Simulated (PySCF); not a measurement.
Ga2(mu-NMe2)2(H)4 (C₄H₁₆Ga₂N₂), SMILES [N](C)(C)[GaH2].C[N]([GaH2])C (of the two monomers; the molecule is their bridged dimer), neutral, multiplicity 1.

Geometry: B3LYP-D3(BJ)/def2-SVP. The isomer is the one that the SMILES or the coordinates give; other isomers of the formula were not compared.

Calculation: C-PCM-ωB97X/def2-SVP (PySCF).

The values are the electrostatic part of the solvation free energy, E(continuum) − E(gas) at the gas-phase geometry, in a cavity of scaled van der Waals radii (PySCF's table); cavitation and dispersion terms are not included. A continuum can't describe solvent molecules that bind to the metal. In vacuum the orbital gap is 11.50 eV. The dipole moment in vacuum is 0.46 D.

Computed values in water (ε = 78.36), diethylether (ε = 4.24), acetone (ε = 20.49):
| solvent | ε | ΔG(elec) (kcal/mol) | dipole (D) | gap (eV) |
|---|---|---|---|---|
| water | 78.36 | -4.0 | 0.68 | 11.55 |
| diethylether | 4.24 | -3.0 | 0.61 | 11.54 |
| acetone | 20.49 | -3.8 | 0.67 | 11.55 |
